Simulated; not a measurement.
At3+, configuration [Hg] 6p2 (the NIST ground configuration). All-electron calculation, Dirac Kohn-Sham, PBEsol, spin-unpolarised, spherical densities, point nucleus; open shells are shared between the two j in proportion to 2j + 1; speed of light set to 274.072 atomic units (2 times the physical value, a model run). Program: a radial shooting solver on a logarithmic mesh with Libxc functionals.

Normalised radial functions P(r) = r R(r) (large component), r in bohr:

```
   r/bohr * 5p1/2, o 5d3/2, + 6s1/2 (the largest magnitude, 1.25, reaches the edge; | marks zero, & curves that meet)
0.0008127                             &
  0.00111                             &+
 0.001529                             &+
 0.002106                             &+
 0.002876                             &+
 0.003961                             o*+
 0.005455                             o*+
 0.007453                             o &
  0.01026                             o &
  0.01413                             o+  *
  0.01931                             +o   *
  0.02659                            +|o     *
  0.03633                          +  |  o   *
  0.05003                          +  |    &
  0.06889                           + *      o
  0.09412                      *      | +      o
   0.1296                   *         |    + o
   0.1785                         *   o +
   0.2439                    o    +   |        *
   0.3358                 o     +     |              *
   0.4625                          o  |&
   0.6318          *                  |        +   o
   0.8701  *                          |     +                o
    1.198           *         +       |                    o
    1.637           +          *      |           o
    2.254             +              *|   o
    3.104                     +       *o
    4.241                           + &
     5.84                             &
    8.043                             &
    10.99                             &
```

5p1/2: eigenvalue -145.01 eV, 3 radial nodes at r = 0.0691, 0.196, 0.470 bohr, <r> = 0.910 bohr, 90 % of the charge inside 1.30 bohr. 5d3/2: eigenvalue -73.501 eV, 2 radial nodes at r = 0.175, 0.490 bohr, <r> = 1.10 bohr, 90 % of the charge inside 1.62 bohr. 6s1/2: eigenvalue -42.744 eV, 5 radial nodes at r = 0.0214, 0.0811, 0.203, 0.448, 1.01 bohr, <r> = 2.00 bohr, 90 % of the charge inside 2.84 bohr.

Cost: the run behind this took 0.18 s (wall time) on one thread (processor not recorded).
